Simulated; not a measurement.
Two isomers of CH6N2OSSi: A = `N[C@@H]1N[Si@@H](O)S1`, B = `N=C(S)N[SiH2]O`.

Gas-phase electronic energies from the program, PBE0-D4/def2-TZVP geometries. CCSD(T)/CBS adds triple-zeta CCSD(T) − MP2 to the extrapolated MP2 energy (def2 sets, frozen cores). DFT in def2-TZVPP. B3LYP here is the variant with VWN-RPA as its local correlation; programs differ in this. Each species was taken in one conformer, which may not be the lowest.

Which is lower in electronic energy at CCSD(T)/CBS, and by how much? (Estimate.)

The program gave: A, by 21.3 kcal/mol.

Give E(B) − E(A) in kcal/mol with HF/def2-TZVPP, ωB97M-V, B2PLYP, CCSD/def2-TZVPP, CCSD(T)/def2-TZVPP, PBE-D4, B3LYP. (An estimate is asked.)

The calculation gave: HF/def2-TZVPP 15.4, ωB97M-V 21.0, B2PLYP 18.0, CCSD/def2-TZVPP 19.6, CCSD(T)/def2-TZVPP 19.6, PBE-D4 20.5, B3LYP 16.2. None reverses the order clearly.

Largest T1 diagnostic: 0.013.

The D4 term adds +0.7 kcal/mol with B3LYP and +0.3 kcal/mol with PBE0; it sums over pairs of atoms, weighted by their polarisabilities, and B3LYP, whose exchange is more repulsive, gets the larger term. From PBE to PBE0 (25 % exact exchange), in def2-TZVPP and without D4, E(B) − E(A) moves by +2.5 kcal/mol.

Wall times of runs on species here (12 atoms): PBE0-D4/def2-TZVPP single point (2 runs), 2.5 to 2.7 s each; PBE0-D4/def2-TZVP relaxation (2 runs), 23 to 27 s each. They ran on one NVIDIA H100 GPU, with 2 threads of AMD EPYC 7R13. The hosts and some GPUs were shared with other jobs. The program was a development build.
